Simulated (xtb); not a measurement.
Here is a job for xtb.
```
$ xtb mol.xyz --gfn 1 --chrg 1 --etemp 3000 --json

# file mol.xyz
4

O     -0.04953206     1.10991468    -0.06643190
H     -0.99333882     1.37577953     0.07064769
Cl     0.05025526    -0.69019538    -0.01068915
H      0.53525584     1.47822452     0.64252305
```

### Question
What HOMO-LUMO gap does GFN1-xTB (xtb) give?

### Answer
3.16 eV

### Question
Predict the total energy (a free energy at this electronic temperature) from GFN1-xTB.

### Answer
-9.4429 Eh

### Question
Give the partial charges in atom order at the level GFN1-xTB.

### Answer
O1 -0.40, H2 0.46, Cl3 0.49, H4 0.46
